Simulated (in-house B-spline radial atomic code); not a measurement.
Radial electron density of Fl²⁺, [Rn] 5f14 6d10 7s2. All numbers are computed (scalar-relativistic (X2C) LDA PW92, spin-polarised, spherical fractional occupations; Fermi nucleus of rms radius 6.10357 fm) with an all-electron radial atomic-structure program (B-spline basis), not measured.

One-electron X2C: radii and densities carry no picture-change correction, so inner-shell <1/r> comes out high (for 1s by about 2 % at Z = 33, 5 % at 54, 10 % at 75, 30 % at 118) and <r> low.

Columns: r (bohr), 4πr²n(r) (electrons per bohr), bar.

```
0.000175    29.67 #####
 0.00022    37.76 #######
0.000276    47.09 #########
0.000346    57.87 ###########
0.000434    70.32 #############
0.000544    84.48 ################
0.000683    100.5 ##################
0.000856    118.1 ######################
 0.00107    136.7 #########################
 0.00135    156.7 #############################
 0.00169    175.7 ################################
 0.00212    192.9 ###################################
 0.00266    206.2 ######################################
 0.00333    213.5 #######################################
 0.00418    212.8 #######################################
 0.00524    203.4 #####################################
 0.00657    186.7 ##################################
 0.00824    167.3 ###############################
  0.0103    153.4 ############################
   0.013    153.9 ############################
  0.0162    173.6 ################################
  0.0204    208.3 ######################################
  0.0256    237.3 ############################################
   0.032    239.4 ############################################
  0.0402    212.4 #######################################
  0.0504    187.4 ##################################
  0.0632    199.7 #####################################
  0.0793    234.2 ###########################################
  0.0994    230.8 ##########################################
   0.125    182.6 ##################################
   0.156      164 ##############################
   0.196    186.1 ##################################
   0.246    166.4 ###############################
   0.308    104.1 ###################
   0.387     77.2 ##############
   0.485    80.06 ###############
   0.608    65.31 ############
   0.763    42.29 ########
   0.957    28.32 #####
     1.2    19.67 ####
     1.5    12.53 ##
    1.89     6.71 #
    2.37    2.891 #
    2.97   0.8867 
    3.72   0.1713 
    4.67   0.0178 
    5.85 0.0009012 
    7.34 1.784e-05
```

On this grid the curve has 5 maxima, near 0.00333, 0.032, 0.0793, 0.196, 0.485 bohr.

The 6d up radial function P(r) = rR(r), positive near the nucleus:

```
r (bohr)          P
 0.00418   0.001551
 0.00657   0.004644
  0.0103    0.01343
  0.0162    0.03679
  0.0256    0.09078
  0.0402      0.181
  0.0632     0.2477
  0.0994     0.1127
   0.156    -0.2419
   0.246    -0.2194
   0.387     0.3793
   0.608     0.2287
   0.957    -0.6903
     1.5     -0.887
    2.37    -0.4255
    3.72   -0.08614
    5.85  -0.005027
```

Cost: the calculation behind this needed 0.3 s on one thread (processor not recorded).
